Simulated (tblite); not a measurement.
Question: Write Cartesian coordinates for `C[SiH2][C@@H](C)C[CH]Cl` [radical] as optimised with GFN2-xTB. (Doublet state.)

Answer: 
```xyz
19
C5H12ClSi angstrom
C     -2.4386   -1.1773   -0.1524
Si    -1.5949    0.4349    0.3859
C      0.2481    0.4303   -0.1344
C      0.9295    1.7266    0.2908
C      0.9892   -0.8023    0.4484
C      2.3710   -0.9258   -0.0479
Cl     3.6724   -0.3213    0.8618
H     -2.0450   -2.0371    0.3818
H     -2.3137   -1.3623   -1.2155
H     -3.5041   -1.1323    0.0478
H     -2.2496    1.5823   -0.2574
H     -1.6801    0.5782    1.8453
H      0.3124    0.3592   -1.2259
H      0.3962    2.5849   -0.1119
H      0.9404    1.8141    1.3751
H      1.9573    1.7712   -0.0638
H      0.4347   -1.6977    0.1507
H      0.9876   -0.7370    1.5374
H      2.5777   -1.0792   -1.0929
```

Orientation and origin are arbitrary. Atoms count from 1 in this order. The C–C distances run from 1.473 Å (C5–C6, drawn single) to 1.552 Å (C3–C5, drawn single), a spread of 0.079 Å. Of the pairs four or more bonds apart, C6···H16 is among the closest relative to their van der Waals radii: 2.73 Å, 94 % of the sum of Bondi's values. C6 (carbon bonded to C, Cl and H) is almost planar (angles 121.3°, 120.5° and 115.1°, sum 356.9°, 0.14 Å off the plane of its three neighbours). Si2 (silicon bonded to 2 C and 2 H) is tetrahedral (angles from 108.2° to 110.4°).

Bonds between heavy atoms (Å): C1–Si2 1.898, Si2–C3 1.915, C3–C4 1.525, C3–C5 1.552, C5–C6 1.473, C6–Cl7 1.699.

The geometry is computed with GFN2-xTB (gas phase). This method treats the open shell by occupation alone, without spin polarisation.

Point group: C1 (no symmetry element, even within 0.4 Å). Its GFN2-xTB frequencies are all real (lowest 37 cm⁻¹). Torsions: C1–Si2–C3–C4 180°, Si2–C3–C5–C6 174°, C3–C5–C6–Cl7 96°.

The run took 1.4 s of wall time on one thread, Arm Neoverse V1 (aarch64), shared host with 32 logical CPUs at a one-minute load of 18. These figures are those of the optimisation.

One conformer stands for the species.
